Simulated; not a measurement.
Computed with B3LYP-D3(BJ)/def2-TZVP run with an electronic-structure code. In this run the bonds changed from the drawn structure C[C@@H]1C=[SiH]1. No frequencies were computed at this level; a stability line speaks of the orbitals, not of the geometry.

Input:
```yaml
crystal:
  periodic: [false, false, false]
  atoms:
    - { symbol: C, position_ang: [-1.240047, -0.395405, 0.304298] }
    - { symbol: C, position_ang: [0.023875, 0.435188, 0.225299] }
    - { symbol: C, position_ang: [0.711522, 0.474836, -1.188088] }
    - { symbol: Si, position_ang: [1.749733, -0.301409, 0.003189] }
    - { symbol: H, position_ang: [-1.455772, -0.688912, 1.331978] }
    - { symbol: H, position_ang: [-1.139017, -1.293933, -0.300729] }
    - { symbol: H, position_ang: [-2.093767, 0.170992, -0.068344] }
    - { symbol: H, position_ang: [-0.077912, 1.36099, 0.793392] }
    - { symbol: H, position_ang: [0.810802, 1.334088, -1.830191] }
    - { symbol: H, position_ang: [2.710582, -1.096436, 0.729197] }
basis:
  gaussian: { orbitals: def2-tzvp }
hamiltonian:
  xc: b3lyp
  dispersion: d3bj
relax:
  max_steps: 150
```

Output:

```
[...]
these checks for a lower state are left out or cut short: starts, cluster_reference, orbital_swaps, neighbouring_geometries, increment
1065 factors; their error is unknown
mean field evaluation 64: about -11084.7893 eV, gradient 1.8e-5 eV
mean field -11084.78934921 eV, -407.3584950435 hartree, gradient 1.8e-5 eV, S^2 0.000000; 0 other end points of the search recorded, 0 dependent functions left out
reference -11084.78962336 eV, -407.3585051183 hartree; 19, 19 occupied and 147, 147 virtual orbitals, 1065 factors
relax step   7: F+E_penalty+E_count = -11085.16455699 eV  Δ(F+E_penalty+E_count) = -1.449e-2 eV  max|allowed force component| = 3.610e-1 eV/Å  Δτ_max = 0.1065 Å  (33 SCF iters, accepted)
these checks for a lower state are left out or cut short: starts, cluster_reference, orbital_swaps, neighbouring_geometries, increment
1065 factors; their error is unknown
mean field -11084.80861562 eV, -407.3592030708 hartree, gradient 2.4e-5 eV, S^2 0.000000; 0 other end points of the search recorded, 0 dependent functions left out
reference -11084.80888725 eV, -407.3592130530 hartree; 19, 19 occupied and 147, 147 virtual orbitals, 1065 factors
relax step   8: F+E_penalty+E_count = -11085.18399372 eV  Δ(F+E_penalty+E_count) = -1.944e-2 eV  max|allowed force component| = 5.556e-1 eV/Å  Δτ_max = 0.0953 Å  (32 SCF iters, accepted)
these checks for a lower state are left out or cut short: starts, cluster_reference, orbital_swaps, neighbouring_geometries, increment
1065 factors; their error is unknown
mean field -11084.86888569 eV, -407.3614179553 hartree, gradient 1.2e-5 eV, S^2 0.000000; 0 other end points of the search recorded, 0 dependent functions left out
reference -11084.86915620 eV, -407.3614278962 hartree; 19, 19 occupied and 147, 147 virtual orbitals, 1065 factors
relax step   9: F+E_penalty+E_count = -11085.24400634 eV  Δ(F+E_penalty+E_count) = -6.001e-2 eV  max|allowed force component| = 1.102e0 eV/Å  Δτ_max = 0.1931 Å  (39 SCF iters, accepted)
these checks for a lower state are left out or cut short: starts, cluster_reference, orbital_swaps, neighbouring_geometries, increment
1065 factors; their error is unknown
mean field -11085.03579383 eV, -407.3675517162 hartree, gradient 1.1e-5 eV, S^2 0.000000; 0 other end points of the search recorded, 0 dependent functions left out
reference -11085.03605935 eV, -407.3675614739 hartree; 19, 19 occupied and 147, 147 virtual orbitals, 1065 factors
relax step  10: F+E_penalty+E_count = -11085.41148885 eV  Δ(F+E_penalty+E_count) = -1.675e-1 eV  max|allowed force component| = 1.387e0 eV/Å  Δτ_max = 0.1950 Å  (38 SCF iters, accepted)
these checks for a lower state are left out or cut short: starts, cluster_reference, orbital_swaps, neighbouring_geometries, increment
1065 factors; their error is unknown
mean field -11085.38258036 eV, -407.3802958859 hartree, gradient 2.1e-5 eV, S^2 0.000000; 0 other end points of the search recorded, 0 dependent functions left out
reference -11085.38284172 eV, -407.3803054909 hartree; 19, 19 occupied and 147, 147 virtual orbitals, 1065 factors
relax step  11: F+E_penalty+E_count = -11085.75648014 eV  Δ(F+E_penalty+E_count) = -3.450e-1 eV  max|allowed force component| = 1.494e0 eV/Å  Δτ_max = 0.1951 Å  (37 SCF iters, accepted)
these checks for a lower state are left out or cut short: starts, cluster_reference, orbital_swaps, neighbouring_geometries, increment
1065 factors; their error is unknown
mean field evaluation 96: about -11085.3513 eV, gradient 9.3e0 eV
mean field -11085.67493664 eV, -407.3910397813 hartree, gradient 1.3e-5 eV, S^2 0.000000; 0 other end points of the search recorded, 0 dependent functions left out
reference -11085.67519898 eV, -407.3910494221 hartree; 19, 19 occupied and 147, 147 virtual orbitals, 1065 factors
relax step  12: F+E_penalty+E_count = -11086.04726789 eV  Δ(F+E_penalty+E_count) = -2.908e-1 eV  max|allowed force component| = 1.818e0 eV/Å  Δτ_max = 0.1950 Å  (38 SCF iters, accepted)
these checks for a lower state are left out or cut short: starts, cluster_reference, orbital_swaps, neighbouring_geometries, increment
1065 factors; their error is unknown
mean field -11085.85173757 eV, -407.3975370954 hartree, gradient 1.2e-5 eV, S^2 0.000000; 0 other end points of the search recorded, 0 dependent functions left out
reference -11085.85200303 eV, -407.3975468509 hartree; 19, 19 occupied and 147, 147 virtual orbitals, 1065 factors
relax step  13: F+E_penalty+E_count = -11086.22864874 eV  Δ(F+E_penalty+E_count) = -1.814e-1 eV  max|allowed force component| = 2.646e0 eV/Å  Δτ_max = 0.1947 Å  (37 SCF iters, accepted)
these checks for a lower state are left out or cut short: starts, cluster_reference, orbital_swaps, neighbouring_geometries, increment
1065 factors; their error is unknown
mean field -11086.05229141 eV, -407.4049073131 hartree, gradient 2.0e-5 eV, S^2 0.000000; 0 other end points of the search recorded, 0 dependent functions left out
reference -11086.05255817 eV, -407.4049171163 hartree; 19, 19 occupied and 147, 147 virtual orbitals, 1065 factors
relax step  14: F+E_penalty+E_count = -11086.42505123 eV  Δ(F+E_penalty+E_count) = -1.964e-1 eV  max|allowed force component| = 1.091e0 eV/Å  Δτ_max = 0.1948 Å  (32 SCF iters, accepted)
these checks for a lower state are left out or cut short: starts, cluster_reference, orbital_swaps, neighbouring_geometries, increment
1065 factors; their error is unknown
mean field -11086.17977013 eV, -407.4095920696 hartree, gradient 1.9e-5 eV, S^2 0.000000; 0 other end points of the search recorded, 0 dependent functions left out
reference -11086.18003833 eV, -407.4096019258 hartree; 19, 19 occupied and 147, 147 virtual orbitals, 1065 factors
relax step  15: F+E_penalty+E_count = -11086.54953301 eV  Δ(F+E_penalty+E_count) = -1.245e-1 eV  max|allowed force component| = 4.965e-1 eV/Å  Δτ_max = 0.1995 Å  (31 SCF iters, accepted)
these checks for a lower state are left out or cut short: starts, cluster_reference, orbital_swaps, neighbouring_geometries, increment
1065 factors; their error is unknown
mean field evaluation 128: about -11086.2607 eV, gradient 4.7e-1 eV
mean field -11086.26152442 eV, -407.4125964846 hartree, gradient 2.1e-5 eV, S^2 0.000000; 0 other end points of the search recorded, 0 dependent functions left out
reference -11086.26179474 eV, -407.4126064185 hartree; 19, 19 occupied and 147, 147 virtual orbitals, 1065 factors
relax step  16: F+E_penalty+E_count = -11086.62748232 eV  Δ(F+E_penalty+E_count) = -7.795e-2 eV  max|allowed force component| = 4.600e-1 eV/Å  Δτ_max = 0.1925 Å  (31 SCF iters, accepted)
these checks for a lower state are left out or cut short: starts, cluster_reference, orbital_swaps, neighbouring_geometries, increment
1065 factors; their error is unknown
mean field -11086.33601968 eV, -407.4153341346 hartree, gradient 8.6e-6 eV, S^2 0.000000; 0 other end points of the search recorded, 0 dependent functions left out
reference -11086.33629118 eV, -407.4153441122 hartree; 19, 19 occupied and 147, 147 virtual orbitals, 1065 factors
relax step  17: F+E_penalty+E_count = -11086.69884719 eV  Δ(F+E_penalty+E_count) = -7.136e-2 eV  max|allowed force component| = 3.653e-1 eV/Å  Δτ_max = 0.1957 Å  (35 SCF iters, accepted)
these checks for a lower state are left out or cut short: starts, cluster_reference, orbital_swaps, neighbouring_geometries, increment
1065 factors; their error is unknown
mean field -11086.38465696 eV, -407.4171215219 hartree, gradient 8.3e-6 eV, S^2 0.000000; 0 other end points of the search recorded, 0 dependent functions left out
reference -11086.38492981 eV, -407.4171315491 hartree; 19, 19 occupied and 147, 147 virtual orbitals, 1065 factors
relax step  18: F+E_penalty+E_count = -11086.74368089 eV  Δ(F+E_penalty+E_count) = -4.483e-2 eV  max|allowed force component| = 2.000e-1 eV/Å  Δτ_max = 0.2000 Å  (34 SCF iters, accepted)
these checks for a lower state are left out or cut short: starts, cluster_reference, orbital_swaps, neighbouring_geometries, increment
1065 factors; their error is unknown
mean field -11086.42126033 eV, -407.4184666709 hartree, gradient 2.2e-5 eV, S^2 0.000000; 0 other end points of the search recorded, 0 dependent functions left out
reference -11086.42153287 eV, -407.4184766865 hartree; 19, 19 occupied and 147, 147 virtual orbitals, 1065 factors
relax step  19: F+E_penalty+E_count = -11086.77971297 eV  Δ(F+E_penalty+E_count) = -3.603e-2 eV  max|allowed force component| = 1.502e-1 eV/Å  Δτ_max = 0.1940 Å  (31 SCF iters, accepted)
these checks for a lower state are left out or cut short: starts, cluster_reference, orbital_swaps, neighbouring_geometries, increment
1065 factors; their error is unknown
mean field evaluation 160: about -11086.4270 eV, gradient 5.0e-1 eV
mean field -11086.42823139 eV, -407.4187228526 hartree, gradient 1.9e-5 eV, S^2 0.000000; 0 other end points of the search recorded, 0 dependent functions left out
reference -11086.42850401 eV, -407.4187328713 hartree; 19, 19 occupied and 147, 147 virtual orbitals, 1065 factors
relax step  20: F+E_penalty+E_count = -11086.78643061 eV  Δ(F+E_penalty+E_count) = -6.718e-3 eV  max|allowed force component| = 3.192e-1 eV/Å  Δτ_max = 0.1951 Å  (33 SCF iters, accepted)
these checks for a lower state are left out or cut short: starts, cluster_reference, orbital_swaps, neighbouring_geometries, increment
1065 factors; their error is unknown
mean field -11086.43704314 eV, -407.4190466786 hartree, gradient 1.8e-5 eV, S^2 0.000000; 0 other end points of the search recorded, 0 dependent functions left out
reference -11086.43731457 eV, -407.4190566535 hartree; 19, 19 occupied and 147, 147 virtual orbitals, 1065 factors
relax step  21: F+E_penalty+E_count = -11086.79645590 eV  Δ(F+E_penalty+E_count) = -1.003e-2 eV  max|allowed force component| = 3.139e-1 eV/Å  Δτ_max = 0.0664 Å  (31 SCF iters, accepted)
these checks for a lower state are left out or cut short: starts, cluster_reference, orbital_swaps, neighbouring_geometries, increment
1065 factors; their error is unknown
mean field -11086.44492108 eV, -407.4193361876 hartree, gradient 2.6e-5 eV, S^2 0.000000; 0 other end points of the search recorded, 0 dependent functions left out
reference -11086.44519248 eV, -407.4193461613 hartree; 19, 19 occupied and 147, 147 virtual orbitals, 1065 factors
relax step  22: F+E_penalty+E_count = -11086.80409069 eV  Δ(F+E_penalty+E_count) = -7.635e-3 eV  max|allowed force component| = 5.801e-2 eV/Å  Δτ_max = 0.0661 Å  (32 SCF iters, accepted)
these checks for a lower state are left out or cut short: starts, cluster_reference, orbital_swaps, neighbouring_geometries, increment
1065 factors; their error is unknown
mean field -11086.44442210 eV, -407.4193178501 hartree, gradient 1.5e-5 eV, S^2 0.000000; 0 other end points of the search recorded, 0 dependent functions left out
reference -11086.44469336 eV, -407.4193278188 hartree; 19, 19 occupied and 147, 147 virtual orbitals, 1065 factors
relax step  23: F+E_penalty+E_count = -11086.80388264 eV  Δ(F+E_penalty+E_count) = +2.080e-4 eV  max|allowed force component| = 1.452e-1 eV/Å  Δτ_max = 0.0162 Å  (32 SCF iters, rejected (line search))
these checks for a lower state are left out or cut short: starts, cluster_reference, orbital_swaps, neighbouring_geometries, increment
1065 factors; their error is unknown
mean field evaluation 192: about -11086.4452 eV, gradient 5.3e-3 eV
mean field -11086.44520234 eV, -407.4193465235 hartree, gradient 1.5e-5 eV, S^2 0.000000; 0 other end points of the search recorded, 0 dependent functions left out
reference -11086.44547369 eV, -407.4193564954 hartree; 19, 19 occupied and 147, 147 virtual orbitals, 1065 factors
relax step  24: F+E_penalty+E_count = -11086.80447951 eV  Δ(F+E_penalty+E_count) = -3.888e-4 eV  max|allowed force component| = 2.320e-2 eV/Å  Δτ_max = 0.0079 Å  (33 SCF iters, accepted)
these checks for a lower state are left out or cut short: starts, cluster_reference, orbital_swaps, neighbouring_geometries, increment
1065 factors; their error is unknown
mean field -11086.44529239 eV, -407.4193498327 hartree, gradient 1.5e-5 eV, S^2 0.000000; 0 other end points of the search recorded, 0 dependent functions left out
reference -11086.44556354 eV, -407.4193597975 hartree; 19, 19 occupied and 147, 147 virtual orbitals, 1065 factors
relax step  25: F+E_penalty+E_count = -11086.80461335 eV  Δ(F+E_penalty+E_count) = -1.338e-4 eV  max|allowed force component| = 3.579e-3 eV/Å  Δτ_max = 0.0134 Å  (33 SCF iters, accepted)
1065 factors; their error is unknown
mean field evaluation 224: about -11086.4453 eV, gradient 2.8e-4 eV
mean field -11086.44529239 eV, -407.4193498327 hartree, gradient 1.5e-5 eV, S^2 0.000000; 1 other end points of the search recorded, 0 dependent functions left out
reference -11086.44556354 eV, -407.4193597975 hartree; 19, 19 occupied and 147, 147 virtual orbitals, 1065 factors
Total energy: -11086.80488451 eV, -407.4325645995 hartree
Atom 0 at    -1.584552    -0.123261     0.080048 Å, force     0.001863     0.002496     0.002351 eV/Å
Atom 1 at    -0.188638     0.307002     0.376705 Å, force     0.000192    -0.000476    -0.000048 eV/Å
Atom 2 at     0.926749    -0.100557    -0.257430 Å, force    -0.000507     0.002153     0.003579 eV/Å
Atom 3 at     2.569425     0.580086     0.313287 Å, force    -0.002408    -0.001124    -0.001520 eV/Å
Atom 4 at    -2.038457    -0.581969     0.964047 Å, force    -0.001118     0.000777     0.001957 eV/Å
Atom 5 at    -1.624383    -0.834661    -0.744343 Å, force     0.000891     0.000866    -0.002887 eV/Å
Atom 6 at    -2.206879     0.742106    -0.168656 Å, force     0.001474    -0.001333    -0.000655 eV/Å
Atom 7 at    -0.084210     1.022099     1.193046 Å, force    -0.000685    -0.001664    -0.000860 eV/Å
Atom 8 at     0.806223    -0.814030    -1.070634 Å, force     0.000297    -0.003442    -0.001956 eV/Å
Atom 9 at     3.424720    -0.196817    -0.686069 Å, force     0.000001     0.001748     0.000039 eV/Å
Dipole moment:    -0.497454    -0.099175    -0.045493 e Å
```

Cost: very roughly 2.2 core-minutes.
